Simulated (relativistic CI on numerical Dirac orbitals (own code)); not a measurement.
Sensitivity of the levels of Rn I to α and to the nuclear radius

These numbers are calculated, not measured: Dirac-Coulomb-Breit CI, separate exchange-only KLI orbitals for each configuration, valence Slater integrals scaled by 0.85, P86 correlation energy added to each configuration, derivatives by finite differences, QED left out (own radial code, finite nucleus).

Configuration list (outside the closed core [Xe] 4f14 5d10 6s2): 6p6, 6p5 7s, 6p5 7p, 6p5 6d, 6p5 7d, 6p5 5f, 6p5 6f. Double excitations out of closed p, d and f shells are left out; levels of such configurations are missing from the list, as are those of other unlisted configurations, and high levels can miss mixing partners.

With x = (α/α₀)² − 1 an excitation energy changes as ω = ω₀ + qx; K = 2q/ω₀ is the relative enhancement. Terms are leading LS components, so labels can repeat. The field-shift factor is F = δν/δ⟨r²⟩ for the transition from the lowest level.

Lowest level 6p6 1S_0.

```tsv
Level	ω₀ (cm⁻¹)	q (cm⁻¹)	K	F (GHz/fm²)
6p5 7s 3P°_2	55490.9	-17170	-0.619	41.6
6p5 7s 1P°_1	57119.8	-15840	-0.555	37.5
6p5 7p 3S_1	66273.6	-12840	-0.387	23.5
6p5 7p 3D_2	66814.9	-13100	-0.392	23.6
6p5 7p 3D_3	67641.0	-11710	-0.346	22.9
6p5 7p 1P_1	68033.7	-12010	-0.353	23.1
6p5 7p 3P_2	68396.0	-11730	-0.343	22.9
6p5 6d 3P°_0	69156.5	-9163	-0.265	22.1
6p5 7p 1S_0	69434.9	-11570	-0.333	22.6
6p5 6d 3P°_1	70009.5	-9531	-0.272	21.9
6p5 6d 3F°_4	70383.6	-10300	-0.293	22.3
6p5 6d 3P°_2	70908.4	-10310	-0.291	22.2
6p5 6d 3F°_3	71295.6	-10240	-0.287	22.3
6p5 6d 3D°_3	71946.0	-10950	-0.304	22.6
6p5 6d 1D°_2	72035.5	-10500	-0.291	22.4
6p5 6d 1P°_1	73545.4	-11350	-0.309	22.7
6p5 7d 3P°_0	77733.6	-10680	-0.275	22.8
6p5 7d 3P°_1	77972.7	-10700	-0.274	22.6
6p5 7d 3F°_4	78135.5	-11070	-0.283	22.7
6p5 7d 3P°_2	78302.4	-11000	-0.281	22.7
6p5 7d 3F°_3	78602.3	-10880	-0.277	22.7
6p5 7d 3D°_3	78912.7	-11400	-0.289	22.9
6p5 7d 1D°_2	79017.8	-10900	-0.276	22.8
```

For a near-neutral ion this model can misplace configurations by up to about 10,000 cm⁻¹ (more where the count of f electrons changes) and terms by 10 to 25 % of their spread. Rates follow the energies as ν³ (E1, M1) or ν⁵ (E2), so they and the lifetimes can be off by large factors. The fine structure of a lone outer electron comes out too small, for d and f at times inverted, and misplaced configurations move strength between like terms.
